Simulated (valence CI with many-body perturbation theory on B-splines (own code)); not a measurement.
**E1 line list for Lr I**

Calculated by configuration interaction combined with many-body perturbation theory (CI+MBPT): three valence electrons over a frozen Dirac-Fock core [Rn] 5f14, a basis of 7 s, 7 p, 8 d, 6 f, 4 g, 1 h functions for each j, with the one-electron correlation potential Σ1, the two-electron term Σ2, the three-electron term Σ3, Breit, model QED; selected CI, second order for the rest, scaled by the run's own slope (own B-spline code, finite nucleus).

With an open or low-lying d shell, typical errors are a few hundred cm⁻¹, and configurations can be misplaced against each other by 1,000 to 3,000.

Lines 1 to 50 of 114 in falling wavelength, among levels below 33267 cm⁻¹, chosen from the strongest by gf and those to the six lowest levels. Wavelengths and rates use the calculated energies, so an error of 400 cm⁻¹ moves a line at 24620 Å by 9.8 % and its rate by three times that or more. Electric multipoles are in the length gauge, E1 and E2 with the static RPA response of the core. Weak lines are less certain than strong ones. Lines between different terms over intervals too small for the method are left out, as are lines whose strength nearly cancels. Where a level lies close to another of its J and parity, the split of strength between their lines is uncertain. The highest levels of a list are the least certain.

Names give the largest LS component (configuration and term), which can be under half, so a name can repeat, a term be missing and a line seem to break the LS rules; names also repeat where a configuration has a term twice. Letters in brackets count levels of one name in rising energy.

| λ vac (Å) | Upper | Lower | A (s⁻¹) | S (a.u.) |
| --- | --- | --- | --- | --- |
| 24620 | 7s2.9p 2P°_1/2 | 7s2.7d 2D_3/2 | 1.27e+06 | 1.87e+01 |
| 24110 | 7s.7p2 4P_1/2 | 6d.7s.7p 4F°_3/2 | 1.85e+03 | 2.56e-02 |
| 23780 | 7s2.7p 2P°_3/2 | 6d.7s2 2D_5/2 | 4.93e+05 | 1.31e+01 |
| 23480 | 7s2.8p 2P°_3/2 | 7s.7p2 4P_1/2 | 1.13e+05 | 2.88e+00 |
| 23470 | 6f.7s2 2F°_7/2 | 6d2.7s 4F_9/2 | 2.50e+04 | 1.27e+00 |
| 23440 | 6d.7s.7p 2D°_3/2 | 6d2.7s 4F_5/2 | 7.74e+04 | 1.97e+00 |
| 22620 | 6d.7s.7p 2F°_5/2 | 7s2.7d 2D_3/2 | 1.51e+06 | 5.18e+01 |
| 22380 | 6d.7s.7p 4D°_5/2 | 6d2.7s 4F_5/2 | 1.50e+04 | 4.97e-01 |
| 22340 | 7s2.9s 2S_1/2 | 6d.7s.7p 4D°_3/2 | 8.26e+05 | 9.10e+00 |
| 22330 | 6f.7s2 2F°_5/2 | 7s2.7d 2D_3/2 | 7.34e+06 | 2.42e+02 |
| 22290 | 6d2.7s 4F_3/2 | 6d.7s.7p 4F°_3/2 | 3.42e+05 | 7.48e+00 |
| 22070 | 6d2.7s 2F_5/2 | 7s2.8p 2P°_3/2 | 1.78e+05 | 5.67e+00 |
| 21930 | 6d.7s.7p 2F°_5/2 | 7s2.7d 2D_5/2 [a] | 4.19e+04 | 1.31e+00 |
| 21780 | 7s2.9p 2P°_1/2 | 6d2.7s 4P_3/2 | 1.29e+05 | 1.32e+00 |
| 21660 | 6f.7s2 2F°_5/2 | 7s2.7d 2D_5/2 [a] | 3.32e+05 | 9.98e+00 |
| 21540 | 6f.7s2 2F°_7/2 | 7s2.7d 2D_5/2 [a] | 5.52e+06 | 2.18e+02 |
| 21510 | 6d2.7s 2D_3/2 | 7s2.8p 2P°_1/2 | 9.22e+04 | 1.81e+00 |
| 21340 | 6d2.7s 2D_3/2 | 6d.7s.7p 4P°_5/2 | 8.89e+03 | 1.70e-01 |
| 20930 | 6d.7s.7p 4D°_1/2 | 7s2.8s 2S_1/2 | 1.38e+06 | 1.25e+01 |
| 20280 | 6d2.7s 4F_7/2 | 6d.7s.7p 4F°_5/2 | 1.10e+03 | 3.61e-02 |
| 20200 | 6d.7s.7p 2F°_5/2 | 6d2.7s 4P_3/2 | 2.68e+05 | 6.54e+00 |
| 19970 | 6f.7s2 2F°_5/2 | 6d2.7s 4P_3/2 | 6.01e+05 | 1.42e+01 |
| 19800 | 6d.7s.7p 4D°_7/2 | 6d2.7s 4F_7/2 | 2.56e+03 | 7.85e-02 |
| 19210 | 7s2.9s 2S_1/2 | 6d.7s.7p 4D°_1/2 | 8.78e+05 | 6.15e+00 |
| 19110 | 6d.7s.7p 2D°_3/2 | 6d2.7s 4F_3/2 | 2.48e+03 | 3.42e-02 |
| 18350 | 6d2.7s 4F_5/2 | 6d.7s.7p 4F°_3/2 | 1.20e+04 | 2.19e-01 |
| 18150 | 6d.7s.7p 4D°_3/2 | 7s2.8s 2S_1/2 | 9.92e+05 | 1.17e+01 |
| 18110 | 6d2.7s 2D_3/2 | 6d.7s.7p 4D°_3/2 | 8.01e+03 | 9.39e-02 |
| 17960 | 6d.7s.7p 2D°_3/2 | 7s.7p2 4P_1/2 | 1.14e+03 | 1.30e-02 |
| 17950 | 6d.7s.7p 4F°_9/2 | 6d2.7s 4F_7/2 | 6.23e+04 | 1.78e+00 |
| 17200 | 6d2.7s 2F_5/2 | 6d.7s.7p 4P°_5/2 | 2.46e+03 | 3.70e-02 |
| 16680 | 6d2.7s 4P_3/2 | 6d.7s.7p 4F°_5/2 | 1.71e+04 | 1.57e-01 |
| 16620 | 6d.7s.7p 2F°_5/2 | 6d2.7s 4F_7/2 | 2.43e+05 | 3.30e+00 |
| 16560 | 6d2.7s 2F_5/2 | 6d.7s.7p 4F°_7/2 | 2.71e+02 | 3.64e-03 |
| 16460 | 6f.7s2 2F°_5/2 | 6d2.7s 4F_7/2 | 6.42e+04 | 8.49e-01 |
| 16390 | 6f.7s2 2F°_7/2 | 6d2.7s 4F_7/2 | 2.60e+03 | 4.52e-02 |
| 16000 | 6d2.7s 2D_3/2 | 6d.7s.7p 4D°_1/2 | 1.66e+05 | 1.34e+00 |
| 15670 | 7s2.8p 2P°_1/2 | 7s2.8s 2S_1/2 | 8.72e+06 | 3.31e+01 |
| 15650 | 7s2.7d 2D_5/2 [a] | 6d.7s.7p 4F°_5/2 | 4.99e+03 | 5.67e-02 |
| 15320 | 7s2.7d 2D_3/2 | 6d.7s.7p 4F°_5/2 | 2.16e+03 | 1.53e-02 |
| 15040 | 6d2.7s 2F_5/2 | 6d.7s.7p 4D°_3/2 | 1.06e+05 | 1.07e+00 |
| 14940 | 6d.7s.7p 4P°_3/2 | 6d2.7s 4F_5/2 | 3.18e+05 | 2.09e+00 |
| 14740 | 6d.7s.7p 4D°_7/2 | 6d2.7s 4F_5/2 | 4.75e+02 | 6.01e-03 |
| 13790 | 7s2.7d 2D_5/2 [b] | 6d.7s.7p 4F°_5/2 | 1.24e+03 | 9.62e-03 |
| 13570 | 6d.7s.7p 4P°_1/2 | 6d2.7s 4F_3/2 | 1.77e+05 | 4.36e-01 |
| 13110 | 7s2.8p 2P°_3/2 | 7s2.8s 2S_1/2 | 1.42e+07 | 6.31e+01 |
| 13060 | 6d.7s.7p 4P°_3/2 | 6d2.7s 4F_3/2 | 1.48e+05 | 6.51e-01 |
| 12970 | 6d.7s.7p 4P°_1/2 | 7s.7p2 4P_1/2 | 1.50e+05 | 3.23e-01 |
| 12900 | 6d.7s.7p 2F°_5/2 | 6d2.7s 4F_5/2 | 1.02e+05 | 6.48e-01 |
| 12870 | 7s2.7p 2P°_3/2 | 6d.7s2 2D_3/2 | 2.42e+05 | 1.02e+00 |

The calculation behind this took 4.5 min of wall time on one thread of Intel Xeon at 2.3 GHz. The host was shared with other jobs, which can slow a run.
